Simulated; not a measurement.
Input (PBE0/def2-QZVPP):
A basis named .json is the Basis Set Exchange file of that set.

Input:
```yaml
crystal:
  periodic: [false, false, false]
  atoms:
    - {symbol: Y, position_ang: [0.81365442, -0.01054035, -0.00182039]}
    - {symbol: I, position_ang: [-0.27710271, 2.00525149, -1.63780038]}
    - {symbol: I, position_ang: [-0.32162412, -1.99749539, 1.63913991]}
basis:
  gaussian:
    orbitals: def2-QZVPP.json
hamiltonian:
  xc: {name: PBE0}
magnetization: {spin_polarized: true, initial_magnetization: 1}
```

Output:

```
Functional definition: PBE0
integrals: 0.17 GiB planned
1300 factors; their error is unknown
mean field: 1.99 GiB planned
mean field evaluation 1: about -17247.9423 eV, gradient 1.1e1 eV
mean field evaluation 2: about -17247.7445 eV, gradient 1.4e1 eV
mean field evaluation 4: about -17248.8123 eV, gradient 1.8e0 eV
mean field evaluation 8: about -17248.9202 eV, gradient 1.9e-1 eV
mean field evaluation 16: about -17248.9208 eV, gradient 6.4e-4 eV
mean field evaluation 32: about -17248.6099 eV, gradient 3.4e0 eV
mean field -17248.92084934 eV, -633.8861494748 hartree, gradient 1.3e-5 eV, S^2 0.751618; 4 other end points of the search recorded, 0 dependent functions left out
reference -17248.92088195 eV, -633.8861506730 hartree; 31, 30 occupied and 214, 215 virtual orbitals, 1300 factors
Total energy: -17248.92088195 eV, -633.8861506730 hartree
```

The spin state was set by rule; other spins were not relaxed.
